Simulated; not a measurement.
C₆H₂₀N₂O₂Si₂W⁺, that is W(NH)2(OSiMe3)2 with one electron fewer. Charge 1, multiplicity 2. Geometry PBE-D4/def2-SVP, that of the neutral singlet; atoms count from 1.

```tsv
atom	x (Å)	y (Å)	z (Å)
W1	0.294	0.941	1.098
N2	-0.894	-0.164	1.826
H3	-1.481	-0.455	2.613
N4	0.738	2.218	2.237
H5	0.793	2.802	3.071
O6	-0.518	1.726	-0.435
Si7	-2.036	1.735	-1.221
C8	-2.520	-0.054	-1.563
C9	-1.803	2.716	-2.809
C10	-3.268	2.562	-0.060
H11	-3.519	-0.123	-2.040
H12	-2.547	-0.624	-0.611
H13	-1.784	-0.544	-2.234
H14	-1.039	2.240	-3.458
H15	-2.751	2.777	-3.383
H16	-1.467	3.749	-2.588
H17	-3.345	1.989	0.888
H18	-2.943	3.593	0.190
H19	-4.280	2.618	-0.511
O20	1.847	-0.073	0.668
Si21	2.334	-1.711	0.648
C22	1.113	-2.657	-0.433
C23	2.294	-2.339	2.423
C24	4.072	-1.740	-0.070
H25	1.109	-2.258	-1.468
H26	0.086	-2.558	-0.022
H27	1.362	-3.737	-0.483
H28	1.270	-2.239	2.838
H29	2.589	-3.407	2.485
H30	2.983	-1.753	3.064
H31	4.082	-1.321	-1.097
H32	4.763	-1.135	0.552
H33	4.467	-2.776	-0.117
```

In the def2 sets W takes a core potential; there is no spin–orbit coupling. Single mean-field runs in def2-TZVP are fitted with def2-universal-jkfit.

Q: Estimate the Mulliken populations of the heavy atoms from the PBE0/def2-TZVP orbitals of the program.

A: 
```csv
atom,charge (e),spin (α − β),d electrons
W1,1.43,-0.27,3.50
N2,-0.51,0.42,–
N4,-0.42,0.62,–
O6,-0.50,0.07,–
Si7,0.44,0.00,–
C8,-0.47,0.04,–
C9,-0.46,0.01,–
C10,-0.47,0.00,–
O20,-0.51,0.06,–
Si21,0.45,0.00,–
C22,-0.47,0.03,–
C23,-0.47,0.00,–
C24,-0.46,0.02,–
```
Mulliken values depend strongly on the basis.

Q: Where does the spin sit?

A: Summed by element: W -0.27, N 1.04, H -0.02, O 0.13, Si 0.00, C 0.11, of 1 unpaired in all. Largest on single atoms: N4 0.62, N2 0.42, W1 -0.27.

Q: And the Mayer bond orders between heavy atoms (over 0.3)?

A: W1–N2 1.94 (1.78 Å); W1–N4 1.75 (1.77 Å); W1–O6 1.13 (1.90 Å); W1–O20 1.13 (1.90 Å); O6–Si7 0.87 (1.71 Å); Si7–C8 0.98 (1.88 Å); Si7–C9 1.05 (1.88 Å); Si7–C10 1.03 (1.88 Å); O20–Si21 0.87 (1.71 Å); Si21–C22 0.99 (1.88 Å); Si21–C23 1.02 (1.88 Å); Si21–C24 1.05 (1.88 Å).
